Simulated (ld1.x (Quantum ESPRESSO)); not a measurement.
LDA (PZ) TM dataset for Si (Z = 14), scalar-relativistic all-electron reference.

The input file (ld1.x (Quantum ESPRESSO) 7.5):

```
&input
   title='Si', zed=14., rel=1, dft='PZ', iswitch=3,
   config='[Ne] 3s1 3p0',
   nld=2, rlderiv=1.70, eminld=-5.0, emaxld=5.0, deld=0.02
 /
 &inputp
   pseudotype=2, tm=.true., lloc=0,
   nlcc=.false.,
   file_pseudopw='Si.UPF', file_wfcaegen='ae.wfc', file_wfcncgen='nc.wfc', file_beta='beta', file_chi='chi'
 /
2
3P  2  1   0.00   0.00  1.30  1.30  0.0
3S  1  0   1.00   0.00  1.55  1.55  0.0
 &test
   configts(1)='3s1 3p0'
 /
```

Command:

```bash
ld1.x < Si.in > Si.out
```

Resulting log (shortened: banner, matrices, multipoles, cross overlaps and the repeated all-electron block are left out):

```
Program LD1 v.7.5
     --------------------------- All-electron run ----------------------------

     Si
     scalar relativistic calculation

     atomic number is 14.00
     dft =PZ   lsd =0 sic =0 latt =0  beta=0.20 tr2=1.0E-14
     Exchange-correlation= PZ
                           (   1   1   0   0   0   0   0)
     mesh =1141 r(mesh) = 100.57892 a.u. xmin = -7.00 dx = 0.01250
     1 Ry =  13.60569312 eV, c = 137.03599908

     n l     nl                  e(Ry)          e(Ha)          e(eV)
     1 0     1S 1( 2.00)      -133.4868       -66.7434     -1816.1802
     2 0     2S 1( 2.00)       -12.8726        -6.4363      -175.1406
     2 1     2P 1( 6.00)        -9.7079        -4.8540      -132.0830
     3 0     3S 1( 1.00)        -2.9176        -1.4588       -39.6956
     3 1     3P 1( 0.00)        -2.2810        -1.1405       -31.0346

     final scf error:  4.7E-15 reached in  20 iterations

     Etot =    -573.370043 Ry,    -286.685022 Ha,   -7801.096854 eV

     Ekin =     574.372920 Ry,     287.186460 Ha,    7814.741682 eV
     Encl =   -1341.831469 Ry,    -670.915734 Ha,  -18256.547188 eV
     Eh   =     231.552693 Ry,     115.776347 Ha,    3150.434884 eV
     Exc  =     -37.464187 Ry,     -18.732094 Ha,    -509.726232 eV

     normalization and overlap integrals

     s(1S/1S) =  1.000000  <r> =   0.1116  <r2> =    0.0168  r(max) =   0.0732
     s(2S/2S) =  1.000000  <r> =   0.5683  <r2> =    0.3858  r(max) =   0.4543
     s(2P/2P) =  1.000000  <r> =   0.5347  <r2> =    0.3603  r(max) =   0.3861
     s(3S/3S) =  1.000000  <r> =   1.8411  <r2> =    3.8690  r(max) =   1.6257
     s(3P/3P) =  1.000000  <r> =   2.0385  <r2> =    4.7878  r(max) =   1.7744

     ------------------------ End of All-electron run ------------------------

     --------------------- Generating NC pseudopotential ---------------------

      Generating local pot.: lloc=0, matching radius rcloc =   1.5500

      Wfc   3P  rcut= 1.298  Using Troullier-Martins method

     ------------------- End of pseudopotential generation -------------------

     Computing logarithmic derivative in   1.69844
     Computing logarithmic derivative in   1.69844
     Computing the partial wave expansion
       no projector for channel:   0
     R is outside the sphere for l=    1 j= 0.00

     ---------------------- Testing the pseudopotential ----------------------

     Si
     scalar relativistic calculation

     atomic number is 14.00   valence charge is  4.00
     dft =PZ   lsd =0 sic =0 latt =0  beta=0.20 tr2=1.0E-14
     mesh =1141 r(mesh) = 100.57892 xmin = -7.00 dx = 0.01250

     n l     nl             e AE (Ry)        e PS (Ry)    De AE-PS (Ry)
     1 0     3S   1( 1.00)       -2.91757       -2.91758        0.00001
     2 1     3P   1( 0.00)       -2.28100       -2.28098       -0.00002

     eps = 1.1E-15  iter =  5

     Etot =    -573.370043 Ry,    -286.685022 Ha,   -7801.096854 eV
     Etotps =    -3.277753 Ry,      -1.638877 Ha,     -44.596108 eV

     Ekin =       0.737541 Ry,       0.368771 Ha,      10.034763 eV
     Encl =      -4.085969 Ry,      -2.042985 Ha,     -55.592444 eV
     Ehrt =       0.485206 Ry,       0.242603 Ha,       6.601566 eV
     Ecxc =      -0.414532 Ry,      -0.207266 Ha,      -5.639992 eV

     ---------------------- End of pseudopotential test ----------------------
```

Generation and configuration tests took about 1.9 s on one core of a shared server CPU.

Transferability test of the new file with ld1.x, input:

```
&input
   title='Si', zed=14., rel=1, dft='PZ', iswitch=2,
   config='[Ne] 3s1 3p0'
 /
 &test
   file_pseudo='Si.UPF', nconf=10,
   configts(1)='3s1 3p0',
   configts(2)='3s2 3p2',
   configts(3)='3s2 3p1',
   configts(4)='3s2 3p0',
   configts(5)='3s2 3p2.3',
   configts(6)='3s2 3p1.5',
   configts(7)='3s0 3p4',
   configts(8)='3s1 3p2',
   configts(9)='3s1 3p0', lsdts(9)=1,
   configts(10)='3s2 3p2', lsdts(10)=1
 /
```

```bash
ld1.x < Si.test.in > Si.test.out
```

Pseudopotential blocks of its output, shortened (energy terms left out):

```
     ---------------------- Testing the pseudopotential ----------------------

     n l     nl             e AE (Ry)        e PS (Ry)    De AE-PS (Ry)
     1 0     3S   1( 1.00)       -2.91757       -2.91758        0.00001
     2 1     3P   1( 0.00)       -2.28100       -2.28098       -0.00002

     eps = 1.1E-15  iter =  5

     Etot =    -573.370043 Ry,    -286.685022 Ha,   -7801.096854 eV
     Etotps =    -3.277753 Ry,      -1.638877 Ha,     -44.596108 eV

     ---------------------- End of pseudopotential test ----------------------

          ---------------------- Testing the pseudopotential ----------------------

     n l     nl             e AE (Ry)        e PS (Ry)    De AE-PS (Ry)
     1 0     3S   1( 2.00)       -0.79999       -0.80866        0.00867  !
     2 1     3P   1( 2.00)       -0.30639       -0.30952        0.00313

     eps = 9.9E-16  iter =  9

     Etot =    -577.639429 Ry,    -288.819714 Ha,   -7859.184802 eV
     Etotps =    -7.570779 Ry,      -3.785390 Ha,    -103.005696 eV
     dEtot_ae =      -4.269385 Ry
     dEtot_ps =      -4.293026 Ry,   Delta E=       0.023640 Ry

     ---------------------- End of pseudopotential test ----------------------

          ---------------------- Testing the pseudopotential ----------------------

     n l     nl             e AE (Ry)        e PS (Ry)    De AE-PS (Ry)
     1 0     3S   1( 2.00)       -1.40446       -1.41753        0.01307  !
     2 1     3P   1( 1.00)       -0.86384       -0.87147        0.00762  !

     eps = 1.0E-15  iter =  8

     Etot =    -577.064005 Ry,    -288.532002 Ha,   -7851.355761 eV
     Etotps =    -6.989869 Ry,      -3.494934 Ha,     -95.102006 eV
     dEtot_ae =      -3.693962 Ry
     dEtot_ps =      -3.712115 Ry,   Delta E=       0.018153 Ry

     ---------------------- End of pseudopotential test ----------------------

          ---------------------- Testing the pseudopotential ----------------------

     n l     nl             e AE (Ry)        e PS (Ry)    De AE-PS (Ry)
     1 0     3S   1( 2.00)       -2.10683       -2.12108        0.01424  !
     2 1     3P   1( 0.00)       -1.51840       -1.52787        0.00947  !

     eps = 6.4E-15  iter =  9

     Etot =    -575.879637 Ry,    -287.939818 Ha,   -7835.241612 eV
     Etotps =    -5.796512 Ry,      -2.898256 Ha,     -78.865568 eV
     dEtot_ae =      -2.509593 Ry
     dEtot_ps =      -2.518759 Ry,   Delta E=       0.009165 Ry

     ---------------------- End of pseudopotential test ----------------------

          ---------------------- Testing the pseudopotential ----------------------

     n l     nl             e AE (Ry)        e PS (Ry)    De AE-PS (Ry)
     1 0     3S   1( 2.00)       -0.64538       -0.65259        0.00721  !
     2 1     3P   1( 2.30)       -0.16491       -0.16665        0.00174

     eps = 2.4E-15  iter =  9

     Etot =    -577.709759 Ry,    -288.854880 Ha,   -7860.141699 eV
     Etotps =    -7.641839 Ry,      -3.820920 Ha,    -103.972523 eV
     dEtot_ae =      -4.339716 Ry
     dEtot_ps =      -4.364086 Ry,   Delta E=       0.024370 Ry

     ---------------------- End of pseudopotential test ----------------------

          ---------------------- Testing the pseudopotential ----------------------

     n l     nl             e AE (Ry)        e PS (Ry)    De AE-PS (Ry)
     1 0     3S   1( 2.00)       -1.08744       -1.09849        0.01105  !
     2 1     3P   1( 1.50)       -0.57065       -0.57614        0.00549  !

     eps = 5.9E-15  iter =  7

     Etot =    -577.421518 Ry,    -288.710759 Ha,   -7856.219982 eV
     Etotps =    -7.350698 Ry,      -3.675349 Ha,    -100.011344 eV
     dEtot_ae =      -4.051475 Ry
     dEtot_ps =      -4.072945 Ry,   Delta E=       0.021470 Ry

     ---------------------- End of pseudopotential test ----------------------

          ---------------------- Testing the pseudopotential ----------------------

     n l     nl             e AE (Ry)        e PS (Ry)    De AE-PS (Ry)
     1 0     3S   1( 0.00)       -0.90499       -0.91083        0.00585  !
     2 1     3P   1( 4.00)       -0.38688       -0.38992        0.00303

     eps = 8.6E-15  iter = 11

     Etot =    -576.626655 Ry,    -288.313328 Ha,   -7845.405316 eV
     Etotps =    -6.549405 Ry,      -3.274702 Ha,     -89.109193 eV
     dEtot_ae =      -3.256612 Ry
     dEtot_ps =      -3.271651 Ry,   Delta E=       0.015039 Ry

     ---------------------- End of pseudopotential test ----------------------

          ---------------------- Testing the pseudopotential ----------------------

     n l     nl             e AE (Ry)        e PS (Ry)    De AE-PS (Ry)
     1 0     3S   1( 1.00)       -1.45855       -1.46958        0.01103  !
     2 1     3P   1( 2.00)       -0.90953       -0.91659        0.00706  !

     eps = 6.9E-15  iter = 14

     Etot =    -576.519150 Ry,    -288.259575 Ha,   -7843.942641 eV
     Etotps =    -6.440270 Ry,      -3.220135 Ha,     -87.624337 eV
     dEtot_ae =      -3.149107 Ry
     dEtot_ps =      -3.162516 Ry,   Delta E=       0.013409 Ry

     ---------------------- End of pseudopotential test ----------------------

          ---------------------- Testing the pseudopotential ----------------------

     n l     nl             e AE (Ry)        e PS (Ry)    De AE-PS (Ry)
     1 0     3S   1( 1.00)       -2.97658       -2.99068        0.01411  !
     2 1     3P   1( 0.00)       -2.33548       -2.34584        0.01036  !
     1 0     3S   2( 0.00)       -2.78945       -2.65511       -0.13434  !
     2 1     3P   2( 0.00)       -2.15677       -2.05030       -0.10647  !

     eps = 4.4E-15  iter =  5

     Etot =    -573.408905 Ry,    -286.704452 Ha,   -7801.625594 eV
     Etotps =    -3.330412 Ry,      -1.665206 Ha,     -45.312557 eV
     dEtot_ae =      -0.038862 Ry
     dEtot_ps =      -0.052658 Ry,   Delta E=       0.013796 Ry

     ---------------------- End of pseudopotential test ----------------------

          ---------------------- Testing the pseudopotential ----------------------

     n l     nl             e AE (Ry)        e PS (Ry)    De AE-PS (Ry)
     1 0     3S   1( 1.00)       -0.83439       -0.84677        0.01238  !
     2 1     3P   1( 2.00)       -0.33761       -0.34251        0.00490
     1 0     3S   2( 1.00)       -0.73192       -0.73153       -0.00038
     2 1     3P   2( 0.00)       -0.24557       -0.24344       -0.00213

     eps = 6.8E-17  iter = 12

     Etot =    -577.684373 Ry,    -288.842186 Ha,   -7859.796298 eV
     Etotps =    -7.619292 Ry,      -3.809646 Ha,    -103.665749 eV
     dEtot_ae =      -4.314330 Ry
     dEtot_ps =      -4.341539 Ry,   Delta E=       0.027209 Ry

     ---------------------- End of pseudopotential test ----------------------
```
